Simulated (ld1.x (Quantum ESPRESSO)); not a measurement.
## LDA (PZ) TM dataset for U (Z = 92), scalar-relativistic all-electron reference.

ld1.x (Quantum ESPRESSO) 7.5 input, shortened:

```
&input
   title='U', zed=92., rel=1, dft='PZ', iswitch=3,
   config='[Rn] 5f3 6d1 7s1.75 7p0'
 /
 &inputp
   pseudotype=2, tm=.true., lloc=-2, rcloc=2.80,
   nlcc=.true., new_core_ps=.true., rcore=0.95
 /
4
6S  1  0   2.00   0.00  2.40  2.40  0.0
6P  2  1   6.00   0.00  2.05  2.05  0.0
6D  3  2   1.00   0.00  3.75  3.75  0.0
5F  4  3   3.00   0.00  1.05  1.05  0.0
 &test
   configts(1)='5f3 6s2 6p6 6d1 7s1.75 7p0'
 /
```

Occupied shells without a wave of their own: 7s. They enter only through the test configuration that unscreens the potential, and ld1.x also counts them in the model core charge.

All-electron outer shells of the reference configuration (LDA (PZ), scalar-relativistic, ld1.x):

```json
{"shell": "5p", "level (eV)": "-208.60", "outermost node (bohr)": "0.41", "outermost maximum (bohr)": "0.71"}
{"shell": "5d", "level (eV)": "-100.43", "outermost node (bohr)": "0.43", "outermost maximum (bohr)": "0.80"}
{"shell": "6s", "level (eV)": "-49.52", "outermost node (bohr)": "0.78", "outermost maximum (bohr)": "1.35"}
{"shell": "6p", "level (eV)": "-24.80", "outermost node (bohr)": "0.89", "outermost maximum (bohr)": "1.61"}
{"shell": "7s", "level (eV)": "-5.63", "outermost node (bohr)": "1.75", "outermost maximum (bohr)": "3.42"}
{"shell": "5f", "level (eV)": "-4.91", "outermost node (bohr)": "0.44", "outermost maximum (bohr)": "1.07"}
{"shell": "6d", "level (eV)": "-3.80", "outermost node (bohr)": "1.07", "outermost maximum (bohr)": "2.41"}
{"shell": "7p", "level (eV)": "-2.22", "outermost node (bohr)": "2.21", "outermost maximum (bohr)": "4.79"}
```

Q: Does the generator finish with these settings?

A: Yes, a potential is produced.

Q: Estimate the cutoffs (Ry, on a coarse ladder) from which the occupation-weighted sum of valence levels, in a spherical-Bessel basis at the reference potential, stays within 10 and 1 mRy of its value at 400 Ry.

A: 160 Ry and 180 Ry.

Q: Does the potential have ghost states?

A: No extra level below or beside the all-electron valence levels (s, p, d, f tested).

Q: Which valence shell sets the plane-wave cutoff?

A: 5f: its level needs 160 Ry to come within 1 mRy, against 45 Ry for 6p.

Its largest configuration-test error is -1114 meV (5f3 6s2 6p6 6d1 7s0 7p0), which is poor. 1 of 9 tests not solved or not reliable.

ld1.x takes every shell without a wave as core, so the model core holds the 7s electrons as well and exchange and correlation see them twice. This cancels in the reference configuration, but the file is broken for other ones, and its errors say nothing about a proper core correction.

Timing: the run behind this took 2.3 s (wall time) on one thread (processor not recorded).
